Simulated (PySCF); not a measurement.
CH3BCl2, singlet, geometry from GFN2-xTB; PBE/6-31G, IEF-PCM(tetrahydrofuran) (PySCF).

Input for PySCF:
```python
from pyscf import gto, scf, dft, solvent

mol = gto.M(
    atom='''
B    -0.20108501    0.16361280   -0.16112342
Cl    1.41904673   -0.06628085   -0.69366466
Cl   -0.67274080   -0.55528024    1.32610956
C    -1.21620893    1.01107967   -1.02709883
H    -2.19280592    1.10677641   -0.56127869
H    -1.35866108    0.56186831   -2.00919821
H    -0.83305510    2.01335184   -1.21287611
''',
    basis='6-31g',
    verbose=4,
)

mf = dft.RKS(mol)
mf.xc = 'pbe'
mf = mf.PCM()
mf.with_solvent.method = 'IEF-PCM'
mf.with_solvent.eps = 7.4257
mf.with_solvent.lebedev_order = 11
mf.kernel()
mf.analyze()
```

Question: What does PySCF print? Leave out banner, timings and long lists.

Answer: 
```
PySCF version 2.14.0

[INPUT] verbose = 4
[INPUT] num. atoms = 7
[INPUT] num. electrons = 48
[INPUT] charge = 0
[INPUT] spin (= nelec alpha-beta = 2S) = 0
[INPUT] symmetry False subgroup None
[INPUT] Mole.unit = angstrom
[INPUT] Symbol           X                Y                Z      unit          X                Y                Z       unit  Magmom
[...]
nuclear repulsion = 181.227824688732
number of shells = 30
number of NR pGTOs = 148
number of NR cGTOs = 50
basis = 6-31g
ecp = {}

******** <class 'pyscf.solvent._attach_solvent.PCMRKS'> ********
method = PCMRKS
initial guess = minao
damping factor = 0
level_shift factor = 0
DIIS = <class 'pyscf.scf.diis.CDIIS'>
diis_start_cycle = 1
diis_space = 8
diis_damp = 0
SCF conv_tol = 1e-09
SCF conv_tol_grad = None
SCF max_cycles = 50
direct_scf = True
direct_scf_tol = 1e-13
XC library pyscf.dft.libxc version 7.1.2
    S. Lehtola, C. Steigemann, M. J. T. Oliveira, and M. A. L. Marques,  SoftwareX 7, 1–5 (2018)
XC functionals = pbe
    J. P. Perdew, K. Burke, and M. Ernzerhof,  Phys. Rev. Lett. 77, 3865 (1996)
    J. P. Perdew, K. Burke, and M. Ernzerhof,  Phys. Rev. Lett. 78, 1396 (1997)
    J. P. Perdew, K. Burke, and M. Ernzerhof,  Phys. Rev. Lett. 77, 3865 (1996)
    J. P. Perdew, K. Burke, and M. Ernzerhof,  Phys. Rev. Lett. 78, 1396 (1997)
radial grids:
    Treutler-Ahlrichs [JCP 102, 346 (1995); DOI:10.1063/1.469408] (M4) radial grids

becke partition: Becke, JCP 88, 2547 (1988); DOI:10.1063/1.454033
pruning grids: <function nwchem_prune>
grids dens level: 3
symmetrized grids: False
atomic radii adjust function: <function treutler_atomic_radii_adjust>
small_rho_cutoff = 0
******** <class 'pyscf.solvent.pcm.PCM'> (In testing) ********

WARN: PCM is an experimental feature. It is still in testing.
Features and APIs may be changed in the future.

lebedev_order = 11 (50 grids per sphere)
eps = 7.4257
frozen = False
Set gradient conv threshold to 3.16228e-05
Initial guess from minao.
tot grids = 95352
PCM E_diel = -0.000233523197503583
Solvent Energy = -0.000233523197503583
init E= -984.99251580317
[...]
PCM E_diel = -0.00353064612421575
Solvent Energy = -0.00353064612421575
cycle= 1 E= -984.632739237081  delta_E= 0.36  |g|= 0.44  |ddm|= 2.73
[...]
PCM E_diel = -0.00134768963232205
Solvent Energy = -0.00134768963232205
cycle= 2 E= -984.587133090446  delta_E= 0.0456  |g|= 0.593  |ddm|= 1.16
[...]
PCM E_diel = -0.00219375384563153
Solvent Energy = -0.00219375384563153
cycle= 3 E= -984.68707023802  delta_E= -0.0999  |g|= 0.0334  |ddm|= 0.648
[...]
PCM E_diel = -0.00211351048812269
Solvent Energy = -0.00211351048812269
cycle= 4 E= -984.687444890081  delta_E= -0.000375  |g|= 0.00989  |ddm|= 0.0672
[...]
PCM E_diel = -0.00218375436392858
Solvent Energy = -0.00218375436392858
cycle= 5 E= -984.68747101831  delta_E= -2.61e-05  |g|= 0.00533  |ddm|= 0.0246
[...]
PCM E_diel = -0.00215065028421825
Solvent Energy = -0.00215065028421825
cycle= 6 E= -984.687479581577  delta_E= -8.56e-06  |g|= 0.000208  |ddm|= 0.00765
[...]
PCM E_diel = -0.00215110887378004
Solvent Energy = -0.00215110887378004
cycle= 7 E= -984.687479595625  delta_E= -1.4e-08  |g|= 2.45e-05  |ddm|= 0.000493
[...]
PCM E_diel = -0.00215120302863902
Solvent Energy = -0.00215120302863902
cycle= 8 E= -984.687479595816  delta_E= -1.91e-10  |g|= 4.79e-06  |ddm|= 5.03e-05
[...]
PCM E_diel = -0.00215119358420767
Solvent Energy = -0.00215119358420767
Extra cycle  E= -984.687479595819  delta_E= -2.96e-12  |g|= 5.19e-06  |ddm|= 1.53e-05
converged SCF energy = -984.687479595819
**** SCF Summaries ****
Total Energy =                        -984.687479595819013
Nuclear Repulsion Energy =             181.227824688731943
One-electron Energy =                -1717.313734519693298
Two-electron Energy =                  551.400581428726696
Two-electron Coulomb Energy =          618.105675010900768
DFT Exchange-Correlation Energy =      -66.705093582174101
HOMO-LUMO gap [eV] =                     5.646815705636654
**** MO energy ****
[...]
 ** Mulliken pop on meta-lowdin orthogonal AOs  **
 ** Mulliken pop  **
 ** Mulliken atomic charges  **
charge of    0B =      0.03349
charge of    1Cl =     -0.01963
charge of    2Cl =     -0.01266
charge of    3C =     -0.44021
charge of    4H =      0.13612
charge of    5H =      0.15208
charge of    6H =      0.15081
Dipole moment(X, Y, Z, Debye): -1.20026,  1.04087, -1.11051
```
